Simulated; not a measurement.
Q: Species: neutral polonium. Configuration: [Hg] 6p4. Calculated with a radial shooting solver on a logarithmic mesh with Libxc functionals: scalar-relativistic Kohn-Sham, PBEsol, spin-polarised, spherical densities, finite nucleus; open shells are filled with parallel spins first (spin-orbit coupling, left out, can overturn this in heavy ions); Fermi nuclear charge, rms radius 5.5628 fm. Some entries of the table are withheld. Estimate them.

orbital  occ.  eigenvalue (Ry)  r(max) (bohr)  <r^2> (bohr^2)
1s up       1        -6848.529       0.009484       0.0003358
1s down     1        -6848.527       0.009484       0.0003358
2s up       1        -1236.186        0.05527        0.005077
2s down     1        -1236.185        0.05527        0.005077
2p up       3        -1055.087        0.04623        0.004360
2p down     3        -1055.085        0.04623        0.004360
3s up       1        -300.0153         0.1559         0.03260
3s down     1        -300.0140         0.1559         0.03260
3p up       3        -248.4299         0.1565         0.03397
3p down     3        -248.4285         0.1565         0.03397
3d up       5        -197.2684         0.1275         0.02815
3d down     5        -197.2671         0.1275         0.02815
4s up       1        -69.73659         0.3497          0.1547
4s down     1        -69.73449         0.3497          0.1546
4p up       3        -52.82850         0.3697          0.1777
4p down     3        -52.82622         0.3697          0.1777
4d up       5        -33.71295         0.3749          0.1980
4d down     5        -33.71039         0.3749          0.1980
4f up       7        -12.72378         0.3344          0.2191
4f down     7        -12.72091         0.3344          0.2190
5s up       1        -12.61998         0.7528          0.7332
5s down     1        -12.61406         0.7529          0.7331
5p up       3              (1)            (2)          0.9550
5p down     3              (3)            (4)          0.9539
5d up       5         -2.44221         0.9980           1.602
5d down     5         -2.42678         0.9974           1.583
6s up       1         -1.27562            (5)           4.798
6s down     1         -1.20063            (6)           4.732
6p up       3         -0.45024          2.305           8.960
6p down     1         -0.36338          2.292           9.362

A: 
(1) 5p up eigenvalue (Ry): -7.79876
(2) 5p up r(max) (bohr): 0.8392
(3) 5p down eigenvalue (Ry): -7.79281
(4) 5p down r(max) (bohr): 0.8393
(5) 6s up r(max) (bohr): 1.794
(6) 6s down r(max) (bohr): 1.778

The run behind this took 0.36 s on one thread (processor not recorded).
